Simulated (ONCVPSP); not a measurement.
Plane-wave convergence, ONCV potential for hydrogen

- Element: H (Z = 1)
- Generator: ONCVPSP 4.0.1
- Type: optimised norm-conserving Vanderbilt (ONCV)
- Functional: LDA (Perdew-Wang 92)
- Relativity: fully relativistic
- Frozen core: none
- Valence charge: 1
- Reference configuration: 1s0.5 (charge +0.5)
- Partial waves: 1s: rc 0.80 bohr, ncon 4, nbas 8, qcut 9.5 1/bohr, 3 projectors, debl 3.4 Ha; p scattering state at 0.13 Ha: rc 0.60 bohr, ncon 4, nbas 8, qcut 15.9 1/bohr, local
- Local potential: the p channel
- Core correction: none

Open shells are filled in proportion to 2j + 1.

Problem. For each optimised wave give the share of its norm inside rc, the residual kinetic energy above qcut (Ha) and the cutoffs (Ha) for errors of 10, 1, 0.1 and 0.01 mHa per electron.

Solution.

```
               wave  norm inside rc  residual KE  10 mHa  1 mHa  0.1 mHa  0.01 mHa
                 1s           0.231      3.1e-05    11.3   25.1     38.2      87.6
      s projector 2           0.077      6.0e-05    13.5   28.1     41.9      75.7
      s projector 3           0.044      1.6e-04    17.0   33.8     47.8      86.4
p projector 1 j=3/2           0.002      3.2e-09     1.8    4.6     11.6      27.6
p projector 1 j=1/2           0.002      3.2e-09     1.8    4.6     11.6      27.6
```

The occupied waves need 25 Ha and 38 Ha for 1 and 0.1 mHa. Rows with under 1 % of the norm inside rc give no meaningful cutoff.

The ONCVPSP run behind this took 3.4 s of wall time on one thread (processor not recorded).
